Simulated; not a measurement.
Born–Oppenheimer molecular dynamics of Cl$_{2}$FGeH (5 atoms, charge 0, multiplicity 1). It starts from a relaxed structure.

These are results of an electronic-structure code, RKS B3LYP/def2-SVP, not measurements.

```yaml
ensemble: NVE (velocity Verlet)
time_step: 0.5 fs
steps_asked: 150
starting_velocities_drawn_for: 2000 K
seed: 74536
```

Frames 0.5 fs apart, positions in Å, forces in eV/Å.

Velocities at 0 fs (Å/ps):

```
Ge 1.44 0.83 -2.69
Cl -7.95 2.61 9.75
Cl 6.51 -2.55 -8.59
F -3.87 -4.42 9.61
H 19.73 21.39 -27.74
```

```xyz
5
Properties=species:S:1:pos:R:3:forces:R:3 time_fs=0 energy_less_start_eV=0.000 T=2000
Ge 0.022 -0.052 0.016 0.01 -0.01 0.00
Cl 0.011 0.021 2.161 0.00 0.00 0.00
Cl 2.041 0.021 -0.709 0.00 0.00 0.00
F -0.768 1.385 -0.543 0.00 0.01 0.00
H -0.734 -1.268 -0.519 0.00 0.00 0.00
5
Properties=species:S:1:pos:R:3:forces:R:3 time_fs=0.5 energy_less_start_eV=0.002 T=1996
Ge 0.023 -0.052 0.014 0.15 0.05 0.14
Cl 0.007 0.022 2.166 0.01 -0.02 -0.11
Cl 2.044 0.019 -0.713 -0.05 0.01 0.03
F -0.770 1.383 -0.538 -0.03 0.09 -0.03
H -0.724 -1.257 -0.533 -0.08 -0.13 -0.03
5
Properties=species:S:1:pos:R:3:forces:R:3 time_fs=1 energy_less_start_eV=0.006 T=1985
Ge 0.023 -0.052 0.013 0.30 0.11 0.27
Cl 0.003 0.023 2.170 0.01 -0.03 -0.22
Cl 2.047 0.018 -0.718 -0.09 0.02 0.06
F -0.772 1.380 -0.533 -0.06 0.16 -0.06
H -0.715 -1.246 -0.547 -0.16 -0.26 -0.05
5
Properties=species:S:1:pos:R:3:forces:R:3 time_fs=1.5 energy_less_start_eV=0.013 T=1967
Ge 0.024 -0.051 0.012 0.43 0.15 0.40
Cl -0.001 0.025 2.175 0.02 -0.05 -0.33
Cl 2.051 0.017 -0.722 -0.14 0.03 0.09
F -0.774 1.378 -0.529 -0.09 0.24 -0.09
H -0.705 -1.237 -0.561 -0.23 -0.37 -0.08
5
Properties=species:S:1:pos:R:3:forces:R:3 time_fs=2 energy_less_start_eV=0.022 T=1944
Ge 0.025 -0.051 0.010 0.56 0.18 0.52
Cl -0.005 0.026 2.180 0.03 -0.07 -0.43
Cl 2.054 0.016 -0.726 -0.18 0.04 0.12
F -0.775 1.376 -0.524 -0.12 0.32 -0.11
H -0.697 -1.228 -0.575 -0.29 -0.47 -0.09
5
Properties=species:S:1:pos:R:3:forces:R:3 time_fs=2.5 energy_less_start_eV=0.032 T=1918
Ge 0.026 -0.050 0.009 0.67 0.19 0.63
Cl -0.009 0.027 2.185 0.03 -0.09 -0.53
Cl 2.057 0.014 -0.730 -0.23 0.05 0.15
F -0.777 1.374 -0.519 -0.14 0.40 -0.14
H -0.689 -1.220 -0.590 -0.33 -0.54 -0.11
5
Properties=species:S:1:pos:R:3:forces:R:3 time_fs=3 energy_less_start_eV=0.043 T=1891
Ge 0.026 -0.050 0.008 0.76 0.17 0.72
Cl -0.013 0.028 2.190 0.04 -0.10 -0.63
Cl 2.060 0.013 -0.735 -0.27 0.06 0.18
F -0.779 1.372 -0.514 -0.17 0.47 -0.17
H -0.681 -1.214 -0.605 -0.36 -0.59 -0.11
5
Properties=species:S:1:pos:R:3:forces:R:3 time_fs=3.5 energy_less_start_eV=0.053 T=1863
Ge 0.027 -0.050 0.006 0.83 0.12 0.79
Cl -0.017 0.030 2.194 0.05 -0.12 -0.72
Cl 2.063 0.012 -0.739 -0.31 0.07 0.21
F -0.781 1.370 -0.510 -0.20 0.54 -0.19
H -0.675 -1.208 -0.620 -0.37 -0.61 -0.09
5
Properties=species:S:1:pos:R:3:forces:R:3 time_fs=4 energy_less_start_eV=0.064 T=1835
Ge 0.028 -0.049 0.005 0.88 0.05 0.85
Cl -0.021 0.031 2.199 0.06 -0.13 -0.80
Cl 2.067 0.011 -0.743 -0.35 0.07 0.23
F -0.783 1.368 -0.505 -0.23 0.61 -0.21
H -0.669 -1.205 -0.635 -0.36 -0.60 -0.06
5
Properties=species:S:1:pos:R:3:forces:R:3 time_fs=4.5 energy_less_start_eV=0.075 T=1807
Ge 0.029 -0.049 0.004 0.91 -0.05 0.89
Cl -0.024 0.032 2.204 0.07 -0.15 -0.89
Cl 2.070 0.009 -0.747 -0.38 0.08 0.26
F -0.786 1.366 -0.500 -0.26 0.68 -0.24
H -0.665 -1.203 -0.650 -0.34 -0.57 -0.02
5
Properties=species:S:1:pos:R:3:forces:R:3 time_fs=5 energy_less_start_eV=0.086 T=1778
Ge 0.030 -0.048 0.003 0.93 -0.16 0.91
Cl -0.028 0.033 2.208 0.08 -0.16 -0.97
Cl 2.073 0.008 -0.751 -0.42 0.09 0.29
F -0.788 1.364 -0.496 -0.28 0.74 -0.26
H -0.661 -1.202 -0.665 -0.30 -0.50 0.03
5
Properties=species:S:1:pos:R:3:forces:R:3 time_fs=5.5 energy_less_start_eV=0.098 T=1748
Ge 0.031 -0.048 0.002 0.93 -0.30 0.91
Cl -0.032 0.035 2.213 0.08 -0.18 -1.04
Cl 2.076 0.007 -0.756 -0.46 0.10 0.31
F -0.790 1.363 -0.491 -0.30 0.80 -0.28
H -0.658 -1.202 -0.681 -0.26 -0.42 0.10
```

Of the whole run (75 fs, mean temperature of the second half 735 K): The conserved energy stayed within 0.067 meV per atom of its start (net change 0.03 meV per atom), so the integration is sound. A run of 0.075 ps of so small a system gives no equilibrium averages.

Time of the run: 8.9 min on 1 thread of Arm Neoverse V2, on a shared host, peak memory 0.18 GiB.
